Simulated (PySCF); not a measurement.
Species: C₆H₄F₃S (charge -1).
SMILES with atom numbers: `[F:1][C:2]([F:3])([F:4])[S:5][c:6]1[cH:7][cH:8][cH-:9][cH:10]1`

Geometry (GFN2-xTB, Å), atoms numbered from 1 in this order:
```
atom  x, y, z in Å
F1     2.460    1.414    0.179
C2     2.593    0.088   -0.005
F3     2.484   -0.110   -1.331
F4     3.881   -0.193    0.300
S5     1.427   -0.929    1.003
C6    -0.131   -0.417    0.425
C7    -0.852   -1.024   -0.618
C8    -2.048   -0.345   -0.725
C9    -2.078    0.668    0.250
C10   -0.903    0.623    0.970
H11   -0.509   -1.852   -1.217
H12   -2.831   -0.551   -1.442
H13   -2.890    1.365    0.405
H14   -0.605    1.264    1.784
```

Probes without a nucleus sit at each ring's centroid and 1 Å off its mean plane on both sides; NICS is minus the shielding there, NICSzz its component along the normal. Level: GIAO PBE0/pcSseg-1 (PySCF, non-relativistic, gas phase) on the GFN2-xTB geometry, one conformer.

Ring bond lengths (Å), with Mayer bond orders in brackets: C6–C7 1.405 (1.30), C7–C8 1.379 (1.47), C8–C9 1.407 (1.35), C9–C10 1.379 (1.47), C10–C6 1.405 (1.30).

Q: Give the NICS values of each ring in ppm.

A: 
```csv
ring,type,NICS(0),"NICS(1), two faces","NICS(1)zz, two faces",rms pucker (Å),"centre to ring atoms, mean (Å)"
C6–C7–C8–C9–C10,5-membered carbocycle; formal bonds all aromatic,-13.4,-11.3 / -11.6,-29.7 / -31.0,0.00,1.19
```

Q: What do they say, and how far can they be read as aromaticity?

A: 
- C6–C7–C8–C9–C10: mean NICS(1)zz -30.3 ppm, shielded. For a flat ring without four-coordinate atoms the NICS criterion counts such a value as aromatic.

Q: And the bond-length index? Use HOMA with the parameters of Krygowski (1993).

A: 
- C6–C7–C8–C9–C10: HOMA 0.94 = 1 − EN − GEO, with mean bond length 1.395 Å, EN = α(Ropt − mean)² = 0.014 and GEO = α × variance = 0.043. The geometric and the magnetic index point the same way.

Q: What are the shieldings of the ring atoms and their hydrogens in the same run (means over atoms taken as equivalent)?

A: 
| atoms | environment | σ isotropic (ppm) | principal values of the symmetric part, first atom (ppm) |
| --- | --- | --- | --- |
| C6 | substituted aromatic carbon | 100.3 | 30.1, 129.7, 141.1 |
| C7 (×2) | aromatic CH carbon | 70.3 | -13.4, 79.4, 144.6 |
| C8 (×2) | aromatic CH carbon | 78.7 | -0.2, 77.9, 158.4 |
| H11 (×2) | aromatic hydrogen | 25.70 | 23.2, 25.7, 28.2 |
| H12 (×2) | aromatic hydrogen | 26.00 | 23.6, 25.7, 28.7 |

The run took 52 s of wall time on one thread, Intel Xeon Platinum 8488C (x86_64), shared host, and the process peaked at 0.86 GiB of memory. This is the whole shielding run at PBE0/pcSseg-1, SCF included.
